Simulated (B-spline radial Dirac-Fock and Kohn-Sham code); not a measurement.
# Elastic and transport cross sections of nobelium for positrons

Level of theory: relativistic (Dirac) partial waves in the static field of the Dirac-Fock atom, without polarisation or absorption potentials; a radial finite-basis atomic code. Below a few hundred eV the neglected polarisation potential matters, most of all at small angles. σ_tr1 and σ_tr2 weight the cross section with 1 − P₁ and 1 − P₂ of cos θ; "backward" is the share scattered beyond 90°.

```tsv
energy (eV)	σ (a₀²)	σ_tr1 (a₀²)	σ_tr2 (a₀²)	σ/σ_tr1	backward (%)
139	23.1	4.17	6.96	5.55	5.4
270	17.8	2.71	4.59	6.60	4.4
378	15.6	2.15	3.69	7.26	3.9
441	14.7	1.93	3.33	7.61	3.7
714	12.0	1.35	2.39	8.91	3.0
2380	?	?	?	?	?
6010	4.69	0.189	0.385	24.8	0.78
9600	3.72	0.112	0.235	33.1	0.54
10600	3.54	0.100	0.211	35.3	0.50
13300	3.14	0.0767	0.164	41.0	0.40
27800	2.10	0.0302	0.0681	69.6	0.20
41100	1.69	0.0179	0.0413	94.5	0.13
67800	1.27	0.00882	0.0211	144	0.074
87700	1.10	0.00607	0.0148	181	0.053
89500	1.09	0.00589	0.0144	185	0.052
124000	0.913	0.00364	0.00906	251	0.034
```

Question: Fill in the row for 2.38 keV.

Answer: σ = 7.19 a₀², σ_tr1 = 0.486 a₀², σ_tr2 = 0.932 a₀², σ/σ_tr1 = 14.8, backward 1.5 %. The ratio σ/σ_tr1 is roughly the number of elastic collisions that randomise the direction.

Values without a named source are computed, but for edge energies of neutral atoms, which are taken from tables.
